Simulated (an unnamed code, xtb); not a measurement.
**C5H2FNO: 6 structures ranked**

6 gas-phase structures of C5H2FNO, from a drawn sample of its isomers (lower ones may exist). Each was relaxed with GFN2-xTB:

A. `N#Cc1ccoc1F`, a singlet
B. `C#Cc1ncc(F)o1`, a singlet
C. `C#Cc1ocnc1F`, a singlet
D. `N#Cc1cocc1F`, a singlet
E. `N#Cc1coc(F)c1`, a singlet
F. `C#Cc1ncoc1F`, a singlet

Which do you expect lowest at r2SCAN-D4/def2-SVP, and how would the others follow?

Calculated order at r2SCAN-D4/def2-SVP: A (0.0), E (0.5), D (19.2), C (117.3), F (134.2), B (134.4) kJ/mol. Less than 1 kcal/mol parts A and E; F and B, so the order within those pairs means little.

Energies above the lowest of each column, in kJ/mol; the last columns are at B3LYP-D3(BJ)/def2-SVP geometries and were run for some of them only (a dash: not run or not comparable):

```csv
structure,GFN2-xTB,HF/STO-3G,r2SCAN-D4/def2-SVP,B3LYP-D3(BJ)/def2-SVP,CCSD(T)/def2-SVP + ΔMP2/def2-TZVPP
A,2.6,0.0,0.0,0.0,1.2
E,0.0,3.1,0.5,0.6,0.0
D,7.4,20.0,19.2,17.2,18.9
C,53.7,177.9,117.3,–,–
F,63.5,174.3,134.2,–,–
B,59.2,176.8,134.4,–,–
```

CCSD(T)/def2-SVP + ΔMP2/def2-TZVPP has A and E within 1 kcal/mol of each other at the bottom, and every level picks one of them. CCSD(T)/def2-SVP + ΔMP2/def2-TZVPP orders those it was run on as E (0.0), A (1.2), D (18.9) kJ/mol. Less than 1 kcal/mol parts E and A, so the order within that pair means little. Frequencies (GFN2-xTB) were run for A, D, E alone. ΔMP2 is the change of the MP2 energy from the smaller to the larger basis.

Over these structures GFN2-xTB departs from r2SCAN-D4/def2-SVP by 33.3 kJ/mol on average once a common shift is removed. The r2SCAN-D4/def2-SVP energy: about 1.6 s on a shared host (unnamed code, xtb 6.7.1).

Hardware used for the timed runs behind this: 2 threads of Intel Xeon Platinum 8488C (Sapphire Rapids). The machines were shared, and the unnamed code was a development build.
